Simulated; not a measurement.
Consider the ligand exchange at the Al–C bond: `[CH3][Al]([NH2])[Cl]` + HCl → `[NH2][Al]([Cl])[Cl]` + CH₄.

Calculated with an electronic-structure code (gas phase, PBE0-D4/def2-TZVP geometries, no zero-point term in ΔE). CCSD(T)/CBS is the MP2 limit (def2-TZVPP, def2-QZVPP) plus CCSD(T) − MP2 in def2-TZVPP, frozen cores. This one scheme is used for every species. DFT in def2-TZVPP. One conformer a species, not always the lowest.

`[CH3][Al]([NH2])[Cl]`:

Z-matrix (Å, degrees):
```
C
Al 1 1.937
H 1 1.094 2 110.8
H 1 1.093 2 112.1 3 -120.8
H 1 1.094 2 110.8 3 118.4
N 2 1.760 1 123.8 3 120.3
Cl 2 2.107 1 120.5 3 -59.7
H 6 1.007 2 124.5 1 -180.0
H 6 1.007 2 124.9 1 0.0
```

HCl:

Z-matrix (Å, degrees):
```
Cl
H 1 1.279
```

`[NH2][Al]([Cl])[Cl]`:

```xyz
6

N    -0.778   -0.616   -0.282
Al    0.539    0.427    0.195
Cl    1.987    0.980   -1.195
Cl    0.663    1.121    2.154
H    -0.901   -0.989   -1.209
H    -1.511   -0.924    0.335
```

CH₄:

Z-matrix (Å, degrees):
```
C
H 1 1.090
H 1 1.090 2 109.5
H 1 1.090 2 109.5 3 -120.0
H 1 1.090 2 109.5 3 120.0
```

```json
{"level": "PBE-D4", "ΔE (kJ/mol)": "-153.3"}
{"level": "revPBE", "ΔE (kJ/mol)": "-154.7"}
{"level": "LC-ωPBE", "ΔE (kJ/mol)": "-158.7"}
{"level": "RPA@PBE/def2-TZVPP", "ΔE (kJ/mol)": "-154.0"}
{"level": "HF/def2-TZVPP", "ΔE (kJ/mol)": "-177.0"}
{"level": "MP2/def2-TZVPP", "ΔE (kJ/mol)": "-163.6"}
{"level": "CCSD(T)/def2-TZVPP", "ΔE (kJ/mol)": "-158.8"}
{"level": "MP2/def2-QZVPP", "ΔE (kJ/mol)": "-164.6"}
```

What does CCSD(T)/CBS give? (Estimate.)

Computed: -160.8 kJ/mol. The listed levels differ from it by 7.5, 6.1, 2.1, 6.8, -16.2, -2.8, 2.0, -3.8 kJ/mol.

Largest T1 diagnostic among the species: 0.009.

In def2-TZVPP, CCSD(T) changes the Hartree–Fock value by +18.1 kJ/mol (the triples alone add +1.4 kJ/mol) and MP2 changes it by +13.3 kJ/mol. From BLYP to BHLYP (50 % exact exchange), in def2-TZVPP and without D4, ΔE moves by −10.0 kJ/mol. At CCSD(T), def2-SVP lies −5.5 kJ/mol from the extrapolated value and def2-TZVPP +2.0 kJ/mol.

CCSD(T)/CBS has its own doubt, a few kJ/mol and more with outer-core shells, so smaller differences from it don't rank the levels.

Wall-clock times of runs on species here (2 to 9 atoms): CCSD(T)/def2-SVP single point (4 runs), 0.1 to 2.9 s each; PBE-D4/def2-TZVPP single point (4 runs), 0.25 to 3.2 s each; CCSD(T)/def2-QZVPP single point (2 runs), 0.95 to 4.8 s each; CCSD(T)/def2-TZVPP single point (4 runs), 0.25 to 79 s each; MP2/def2-QZVPP single point (2 runs), 14 to 21 s each; PBE0-D4/def2-TZVP vibrational analysis (4 runs), 1.5 s to 2.3 min each. They ran on 2 threads (processor not recorded). The program was a development build.
